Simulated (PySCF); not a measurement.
Gas-phase reaction: InHCl2 + NH3 + 2 Cl → InCl3.NH3 + HCl

Method: PySCF energies plus ideal-gas RRHO corrections (1 bar). † marks an energy on the PBE0/def2-TZVP geometry and frequencies. MP2 freezes the core. Open shells (unrestricted): Cl (multiplicity 2); the rest are closed-shell singlets. Spin-orbit splitting is ignored; it lowers the true energy and changes the entropy of Cl. B3LYP is the form with VWN-RPA correlation. In: scalar-relativistic def2 core potential, no spin-orbit coupling. Adducts (InCl3.NH3) have no counterpoise correction, and HF, PBE, BLYP, B3LYP and PBE0 lack dispersion. InHCl2, InCl3.NH3: computed as isolated molecules; such fragments, hydroxides, amides, oligomers or adducts are transient or little studied in the gas. MP2 isn't extrapolated to the basis-set limit.

B3LYP/def2-TZVP† gives ΔH°(298 K) = -584 kJ.

Task: What do PBE0/def2-QZVP†, LDA/def2-TZVP†, MP2/def2-TZVPP† give?

Result: PBE0/def2-QZVP†: -618 kJ; LDA/def2-TZVP†: -725 kJ; MP2/def2-TZVPP†: -653 kJ. For scale, ΔH°(298 K) is -584 kJ at this level, -635 kJ at ωB97M-V/def2-TZVP†, and runs from -725 to -473 kJ over the 16 levels computed.
